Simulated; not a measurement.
A geometry optimisation was started from the structure below. Diiodomethane, multiplicity 5.

```xyz
5

I     -1.8135     0.9454    -0.0566
C     -0.0021    -0.2095    -0.0084
I      1.8242     0.9075    -0.0121
H     -0.0167    -0.7978     0.9187
H      0.0080    -0.8457    -0.8415
```
Charge 0, spin multiplicity 5.

Method: r2SCAN/def2-TZVP with def2 ECPs, unrestricted as run.

After 22 energy evaluations the energy has fallen by 87.0 kcal/mol and it ends as separated CH2 + I2 (closest contact C2···I3 3.9 Å). Against the intended bonding: No longer counted as bonds: I1–C2 (2.15 → 3.91 Å), C2–I3 (2.14 → 3.91 Å). Newly counted as bonds: I1–I3 (3.64 → 3.04 Å). The end point (Cs): first-order saddle, 44i cm⁻¹. The lowest imaginary mode moves mainly H5, H4.
Displaced along the imaginary mode, the structure relaxes by a further 0.18 kcal/mol and now the bonds are those of the previous point (now against before: another conformation or arrangement). The end point (C2v): shallow minimum of a very loose contact (lowest mode 48 cm⁻¹).

Final geometry:
```xyz
5

I     -1.3920     2.2171     0.5015
C     -0.0048    -1.1720     0.0392
I      1.4201     2.1620    -0.6483
H     -0.9197    -1.5856     0.4372
H      0.9064    -1.6208    -0.3276
```

At this level the state lies 107.1 kcal/mol above the end found at multiplicity 1. At the end point <S²> = 6.02. Spin–orbit coupling is left out, which matters for heavy atoms. Which piece holds the spin is not read from the run. At the end point: Distances between the pieces and their soft modes are only loosely converged. Bonds are judged by distance (1.2 times the sum of covalent radii, 1.32 for bridging hydrogen, 1.5 where pieces are held stiffly; atoms across a flat four-ring of two O, N, S or halogen bridges, and doubly bridged s-block atoms, are not joined).
